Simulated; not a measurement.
Values are calculated unless marked as measured or tabulated.
Species: Au4+. Configuration: [Xe] 4f14 5d6.5 6d0.5 (fractional occupations, a model configuration).

Code: a radial shooting solver on a logarithmic mesh with Libxc functionals. Model: Dirac Kohn-Sham, PBE, spin-unpolarised, spherical densities, finite nucleus; open shells fill j = l - 1/2 first; Fermi nuclear charge, rms radius 5.4371 fm.

Energy parts (hartree):
total: -19039.1443
kinetic: 21858.6683
electron-nucleus: -47789.6301
Hartree: 7255.2787
exchange-correlation: -363.4612

Orbitals (lengths in bohr, moments of r in powers of bohr; <r^-3> diverges for s and p1/2; r(max) is where P^2 peaks):
orbital,occ.,eigenvalue (hartree),<r^-3>,r(max)
1s1/2,2,-2964.440,-,0.01042
2s1/2,2,-524.3852,-,0.06039
2p1/2,2,-503.0940,-,0.04446
2p3/2,4,-435.6420,20510,0.05184
3s1/2,2,-125.3513,-,0.1699
3p1/2,2,-115.7424,-,0.1586
3p3/2,4,-100.8573,4769,0.1735
3d3/2,4,-84.84829,832.7,0.1352
3d5/2,6,-81.64870,690.7,0.1393
4s1/2,2,-28.83496,-,0.3832
4p1/2,2,-24.72941,-,0.3814
4p3/2,4,-21.15952,1147,0.4122
4d3/2,4,-14.42895,179.6,0.4052
4d5/2,6,-13.76391,145.6,0.4146
5s1/2,2,-6.01923,-,0.8475
4f5/2,6,-5.13212,30.33,0.3732
4f7/2,8,-4.99175,28.81,0.3778
5p1/2,2,-4.67233,-,0.8940
5p3/2,4,-4.04393,199.6,0.9712
5d3/2,4,-2.17787,20.79,1.146
5d5/2,2.5,-2.10246,16.62,1.176
6s1/2,0,-1.71097,-,1.963
6p1/2,0,-1.37027,-,2.210
6p3/2,0,-1.26723,33.47,2.391
6d3/2,0.5,-0.83497,3.477,3.188
6d5/2,0,-0.82214,2.878,3.250

The highest occupied level is 6d3/2 at -22.721 eV. The configuration is held as typed, so some empty levels lie below it. Summed over all electrons, <r^2> = 38.66 bohr^2, which gives a Langevin (diamagnetic) susceptibility term of -30.6 x 10^-6 cm^3/mol.

Time and hardware: the run behind this took 0.17 s of wall time on one thread (processor not recorded).
